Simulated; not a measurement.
**Nudged elastic band run: BClH₆N₂**

Input file:

```yaml
crystal:
  periodic: [false, false, false]
  atoms:
    - { symbol: B, position_ang: [0.09685, 0.298813, 0.118674] }
    - { symbol: Cl, position_ang: [0.147775, -0.843069, 1.630348] }
    - { symbol: "N", position_ang: [1.269452, 0.276728, -0.762011] }
    - { symbol: H, position_ang: [2.120029, -0.096917, -0.32601] }
    - { symbol: H, position_ang: [1.110744, -0.24089, -1.629417] }
    - { symbol: H, position_ang: [-0.97537, 0.222931, -0.454113] }
    - { symbol: "N", position_ang: [0.110024, 1.743498, 0.859856] }
    - { symbol: H, position_ang: [0.960901, 1.817288, 1.442281] }
    - { symbol: H, position_ang: [0.138777, 2.482402, 0.139636] }
    - { symbol: H, position_ang: [-0.708781, 1.867015, 1.475158] }
basis:
  gaussian: { orbitals: "6-31G*" }
hamiltonian:
  xc: lda
neb:
  order_check: false
  images: 7
  f_tol: 0.05
  max_iterations: 60
  final_atoms:
    - { symbol: B, position_ang: [0.16220557, 0.81785661, -0.54378] }
    - { symbol: Cl, position_ang: [-0.20408095, -0.22998955, 2.89237284] }
    - { symbol: "N", position_ang: [1.28929936, 0.06856413, -0.86422175] }
    - { symbol: H, position_ang: [1.28466879, -0.59581186, -1.63548837] }
    - { symbol: H, position_ang: [2.12909043, 0.01601995, -0.28505746] }
    - { symbol: H, position_ang: [-0.83533629, 0.74266851, -1.2173353] }
    - { symbol: "N", position_ang: [0.14186936, 1.65179921, 0.64526165] }
    - { symbol: H, position_ang: [1.03032626, 2.02951737, 0.99461463] }
    - { symbol: H, position_ang: [-0.59611767, 2.35883754, 0.70317108] }
    - { symbol: H, position_ang: [-0.13152387, 0.66833708, 1.80486468] }
  initial_path:
    images:
      - { positions_ang: [[0.09685, 0.298813, 0.118674], [0.147775, -0.843069, 1.630348], [1.269452, 0.276728, -0.762011], [2.120029, -0.096917, -0.32601], [1.110744, -0.24089, -1.629417], [-0.97537, 0.222931, -0.454113], [0.110024, 1.743498, 0.859856], [0.960901, 1.817288, 1.442281], [0.138777, 2.482402, 0.139636], [-0.708781, 1.867015, 1.475158]] }
      - { positions_ang: [[0.06436706, 0.23115745, 0.08311981], [0.10115076, -0.64221145, 1.76911322], [1.27954125, 0.20529339, -0.77066427], [2.02375096, -0.3074381, -0.51351127], [1.28383429, 0.04321697, -1.48354297], [-0.99677709, 0.19051664, -0.49544757], [0.1144739, 1.74701935, 0.79827921], [0.85283091, 1.84582428, 1.47655218], [0.05891279, 2.50545125, 0.10794013], [-0.51168382, 1.70896922, 1.52256353]] }
      - { positions_ang: [[0.03188411, 0.1635019, 0.04756562], [0.05452653, -0.44135391, 1.90787844], [1.2896305, 0.13385878, -0.77931754], [1.92747292, -0.5179592, -0.70101255], [1.45692457, 0.32732394, -1.33766893], [-1.01818419, 0.15810229, -0.53678214], [0.11892379, 1.75054069, 0.73670243], [0.74476082, 1.87436057, 1.51082336], [-0.02095143, 2.5285005, 0.07624426], [-0.31458663, 1.55092343, 1.56996906]] }
      - { positions_ang: [[-0.00059883, 0.09584635, 0.01201143], [0.00790229, -0.24049636, 2.04664365], [1.29971975, 0.06242418, -0.7879708], [1.83119488, -0.7284803, -0.88851382], [1.63001486, 0.6114309, -1.1917949], [-1.03959128, 0.12568793, -0.57811671], [0.12337369, 1.75406204, 0.67512564], [0.63669073, 1.90289685, 1.54509453], [-0.10081564, 2.55154976, 0.04454839], [-0.11748945, 1.39287765, 1.61737459]] }
      - { positions_ang: [[-0.03308178, 0.0281908, -0.02354276], [-0.03872194, -0.03963882, 2.18540887], [1.309809, -0.00901043, -0.79662407], [1.73491684, -0.9390014, -1.07601509], [1.80310515, 0.89553787, -1.04592087], [-1.06099837, 0.09327357, -0.61945128], [0.12782359, 1.75758339, 0.61354885], [0.52862063, 1.93143314, 1.57936571], [-0.18067985, 2.57459901, 0.01285252], [0.07960773, 1.23483187, 1.66478012]] }
      - { positions_ang: [[0.01574006, 0.22560725, -0.15360207], [-0.08006169, -0.0872265, 2.36214986], [1.30468159, 0.01038321, -0.81352349], [1.62235483, -0.85320401, -1.21588341], [1.88460147, 0.67565839, -0.85570501], [-1.00458285, 0.25562231, -0.76892228], [0.13133503, 1.73113734, 0.62147705], [0.65404704, 1.9559542, 1.43317794], [-0.28453931, 2.52065864, 0.18543216], [0.02682483, 1.09320817, 1.69980126]] }
      - { positions_ang: [[0.0645619, 0.4230237, -0.28366138], [-0.12140145, -0.13481419, 2.53889086], [1.29955418, 0.02977685, -0.83042291], [1.50979282, -0.76740663, -1.35575173], [1.96609779, 0.45577891, -0.66548916], [-0.94816733, 0.41797104, -0.91839329], [0.13484647, 1.7046913, 0.62940525], [0.77947345, 1.98047525, 1.28699017], [-0.38839876, 2.46671828, 0.3580118], [-0.02595807, 0.95158447, 1.7348224]] }
      - { positions_ang: [[0.11338373, 0.62044016, -0.41372069], [-0.1627412, -0.18240187, 2.71563185], [1.29442677, 0.04917049, -0.84732233], [1.39723081, -0.68160924, -1.49562005], [2.04759411, 0.23589943, -0.47527331], [-0.89175181, 0.58031977, -1.0678643], [0.13835792, 1.67824525, 0.63733345], [0.90489985, 2.00499631, 1.1408024], [-0.49225822, 2.41277791, 0.53059144], [-0.07874097, 0.80996078, 1.76984354]] }
      - { positions_ang: [[0.16220557, 0.81785661, -0.54378], [-0.20408095, -0.22998955, 2.89237284], [1.28929936, 0.06856413, -0.86422175], [1.28466879, -0.59581186, -1.63548837], [2.12909043, 0.01601995, -0.28505746], [-0.83533629, 0.74266851, -1.2173353], [0.14186936, 1.65179921, 0.64526165], [1.03032626, 2.02951737, 0.99461463], [-0.59611767, 2.35883754, 0.70317108], [-0.13152387, 0.66833708, 1.80486468]] }
```

Run as:

```bash
$ dft run input.yaml --threads 1 --pin off --max-ram 2048MiB --backend cpu --events-out ev --progress --plain --runs-dir out
```

Output, in part (warnings, iteration lines, the closing report on the highest movable image, with atoms numbered from 0):

```
NEB end point (image 0): max|allowed force component| = 1.773e-2 eV/Å (the criterion of neb.relax_end_points is 1.000e-2)
NEB end point (image 8): max|allowed force component| = 1.212e-2 eV/Å (the criterion of neb.relax_end_points is 1.000e-2)
NEB iter   1: max|band force component| = 7.270e1 eV/Å  barrier→ = 13.1876 eV  barrier← = 12.8663 eV  Δτ_max = 0.2000 Å  (251 SCF iters)
NEB iter   2: max|band force component| = 6.784e0 eV/Å  barrier→ = 3.4981 eV  barrier← = 3.1768 eV  Δτ_max = 0.2000 Å  (238 SCF iters)
NEB iter   3: max|band force component| = 4.592e0 eV/Å  barrier→ = 2.1950 eV  barrier← = 1.8737 eV  Δτ_max = 0.2000 Å  (203 SCF iters)
NEB iter   4: max|band force component| = 1.743e0 eV/Å  barrier→ = 1.4835 eV  barrier← = 1.1622 eV  Δτ_max = 0.1979 Å  (206 SCF iters)
NEB iter   5: max|band force component| = 1.190e0 eV/Å  barrier→ = 1.0777 eV  barrier← = 0.7564 eV  Δτ_max = 0.1936 Å  (199 SCF iters)
NEB iter   6: max|band force component| = 9.779e-1 eV/Å  barrier→ = 0.9281 eV  barrier← = 0.6068 eV  Δτ_max = 0.1468 Å  (201 SCF iters)
NEB iter   7: max|band force component| = 8.760e-1 eV/Å  barrier→ = 0.9581 eV  barrier← = 0.6368 eV  Δτ_max = 0.1954 Å  (199 SCF iters)
NEB iter   8: max|band force component| = 7.107e-1 eV/Å  barrier→ = 0.8789 eV  barrier← = 0.5576 eV  Δτ_max = 0.1998 Å  (203 SCF iters)
NEB iter   9: max|band force component| = 2.727e0 eV/Å  barrier→ = 0.7984 eV  barrier← = 0.4771 eV  Δτ_max = 0.1002 Å  (205 SCF iters)
NEB iter  10: max|band force component| = 5.533e-1 eV/Å  barrier→ = 0.6117 eV  barrier← = 0.2904 eV  Δτ_max = 0.2000 Å  (198 SCF iters)
NEB iter  11: max|band force component| = 4.790e-1 eV/Å  barrier→ = 0.7112 eV  barrier← = 0.3899 eV  CI = image 6  Δτ_max = 0.1990 Å  (208 SCF iters)
NEB iter  12: max|band force component| = 5.625e-1 eV/Å  barrier→ = 0.6329 eV  barrier← = 0.3116 eV  CI = image 6  Δτ_max = 0.0999 Å  (201 SCF iters)
NEB iter  13: max|band force component| = 4.129e-1 eV/Å  barrier→ = 0.6285 eV  barrier← = 0.3072 eV  CI = image 6  Δτ_max = 0.1002 Å  (199 SCF iters)
NEB iter  14: max|band force component| = 3.335e-1 eV/Å  barrier→ = 0.6322 eV  barrier← = 0.3109 eV  CI = image 6  Δτ_max = 0.0898 Å  (202 SCF iters)
NEB iter  15: max|band force component| = 2.603e-1 eV/Å  barrier→ = 0.6183 eV  barrier← = 0.2970 eV  CI = image 6  Δτ_max = 0.0995 Å  (196 SCF iters)
NEB iter  16: max|band force component| = 3.973e-1 eV/Å  barrier→ = 0.6178 eV  barrier← = 0.2965 eV  CI = image 6  Δτ_max = 0.1006 Å  (197 SCF iters)
NEB iter  17: max|band force component| = 4.222e-1 eV/Å  barrier→ = 0.6172 eV  barrier← = 0.2959 eV  CI = image 6  Δτ_max = 0.1004 Å  (191 SCF iters)
NEB iter  18: max|band force component| = 4.220e-1 eV/Å  barrier→ = 0.6165 eV  barrier← = 0.2952 eV  CI = image 6  Δτ_max = 0.0998 Å  (189 SCF iters)
NEB iter  19: max|band force component| = 2.838e-1 eV/Å  barrier→ = 0.6164 eV  barrier← = 0.2951 eV  CI = image 6  Δτ_max = 0.1982 Å  (189 SCF iters)
NEB iter  20: max|band force component| = 3.850e-1 eV/Å  barrier→ = 0.6166 eV  barrier← = 0.2953 eV  CI = image 6  Δτ_max = 0.1001 Å  (193 SCF iters)
NEB iter  21: max|band force component| = 3.773e-1 eV/Å  barrier→ = 0.6163 eV  barrier← = 0.2951 eV  CI = image 6  Δτ_max = 0.0499 Å  (192 SCF iters)
NEB iter  22: max|band force component| = 2.772e-1 eV/Å  barrier→ = 0.6163 eV  barrier← = 0.2950 eV  CI = image 6  Δτ_max = 0.0999 Å  (199 SCF iters)
NEB iter  23: max|band force component| = 3.439e-1 eV/Å  barrier→ = 0.6163 eV  barrier← = 0.2950 eV  CI = image 6  Δτ_max = 0.0999 Å  (179 SCF iters)
NEB iter  24: max|band force component| = 4.690e-1 eV/Å  barrier→ = 0.6163 eV  barrier← = 0.2950 eV  CI = image 6  Δτ_max = 0.0500 Å  (183 SCF iters)
NEB iter  25: max|band force component| = 3.348e-1 eV/Å  barrier→ = 0.6163 eV  barrier← = 0.2950 eV  CI = image 6  Δτ_max = 0.0501 Å  (180 SCF iters)
NEB iter  26: max|band force component| = 8.941e-2 eV/Å  barrier→ = 0.6163 eV  barrier← = 0.2950 eV  CI = image 6  Δτ_max = 0.0274 Å  (171 SCF iters)
NEB iter  27: max|band force component| = 4.954e-2 eV/Å  barrier→ = 0.6163 eV  barrier← = 0.2950 eV  CI = image 6  Δτ_max = 0.0000 Å  (376 SCF iters)
Total energy: -16204.37929061 eV, -595.4999552071 hartree
Atom 0 at     0.098750     0.551953    -0.223936 Å, force    -0.000094    -0.000106     0.000129 eV/Å
Atom 1 at    -0.213776    -0.516057     2.172174 Å, force    -0.000009     0.000080    -0.000043 eV/Å
Atom 2 at     1.298246     0.103487    -0.769173 Å, force    -0.000004    -0.000058    -0.000179 eV/Å
Atom 3 at     1.296010    -0.747346    -1.331929 Å, force     0.000110    -0.000001     0.000010 eV/Å
Atom 4 at     2.202966     0.268844    -0.323040 Å, force    -0.000058    -0.000005     0.000062 eV/Å
Atom 5 at    -0.972956     0.244226    -0.667047 Å, force    -0.000033     0.000059    -0.000017 eV/Å
Atom 6 at     0.150423     1.775062     0.697495 Å, force     0.000357     0.000302    -0.000115 eV/Å
Atom 7 at     1.047665     2.280063     0.728378 Å, force    -0.000092     0.000036    -0.000043 eV/Å
Atom 8 at    -0.625284     2.438084     0.566688 Å, force    -0.000084    -0.000079     0.000019 eV/Å
Atom 9 at    -0.011644     1.129482     1.644793 Å, force    -0.000092    -0.000228     0.000177 eV/Å
Dipole moment:     0.528518     1.021106    -0.796077 e Å
```

It converged. The profile has 2 maxima (images 2, 6) with wells between them (image 4): this band takes more than one step, which may be the mechanism or a detour left from its start path. A vibrational analysis at the climbing image gives one clearly imaginary mode, 297i cm⁻¹: a first-order saddle point. The orbitals stay closed-shell, which can raise the energy where a bond breaks towards radicals; this wasn't checked here.

Final band (atoms are numbered from 1 in the order of the input):

```csv
image,path coordinate (Å),energy (eV),B1–Cl2 (Å),N7–H10 (Å),Cl2–H10 (Å)
0,0.00,0.00,1.90,1.03,2.85
1,1.04,0.10,1.86,1.03,2.80
2,2.07,0.31,1.88,1.03,2.70
3,3.11,0.10,1.92,1.03,2.75
4,4.15,0.03,1.89,1.03,2.68
5,5.19,0.09,1.93,1.03,2.41
6,6.22,0.62,2.64,1.16,1.74
7,6.94,0.37,3.22,1.54,1.42
8,7.65,0.32,3.61,1.54,1.41
```

Run time: 4.8 min on 1 thread of Arm Neoverse V1, on a shared host, peak memory 0.094 GiB.
